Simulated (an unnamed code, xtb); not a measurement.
# A geometry optimisation of C2BF− with r2SCAN-D4/def2-SVPD

The starting geometry of this gas-phase doublet has its atoms placed at random.

```xyz
4

C     0.8974    0.2223   -1.4673
C    -0.9684    0.1808    1.1945
B    -0.8580   -0.0168   -0.3454
F     0.1395   -1.2431   -1.2610
```

Question: Guess where an optimisation with r2SCAN-D4/def2-SVPD ends from this start.

Answer: It ends as a structure given below by its coordinates. Contacts that close: C1–B3 (2.10 → 1.42 Å), C1–F4 (1.66 → 1.35 Å).

The energy falls by 4.02 eV over 15 steps:

| step | E − E(last) (eV) |
| --- | --- |
| 1 | 4.023 |
| 3 | 1.566 |
| 4 | 1.448 |
| 6 | 0.919 |
| 7 | 0.625 |
| 9 | 0.322 |
| 10 | 0.114 |
| 12 | 0.007 |
| 13 | 0.002 |
| 15 | 0.000 |

Final geometry (Å):

```json
{"atom": "C", "x (Å)": "0.3104", "y (Å)": "-0.2366", "z (Å)": "-1.1102"}
{"atom": "C", "x (Å)": "-1.1536", "y (Å)": "0.6339", "z (Å)": "1.1425"}
{"atom": "B", "x (Å)": "-0.5003", "y (Å)": "0.0223", "z (Å)": "0.0230"}
{"atom": "F", "x (Å)": "0.5540", "y (Å)": "-1.2765", "z (Å)": "-1.9345"}
```

From the same start GFN2-xTB reaches the same bonding as this run.

From so rough a start the end depends on the optimiser's path, so another program may land elsewhere. The end wasn't checked by frequencies. Open shells are spin-unrestricted. Run with the unnamed code, 5.5 min on 1 thread of AMD EPYC (Zen 3), with other jobs on the host.
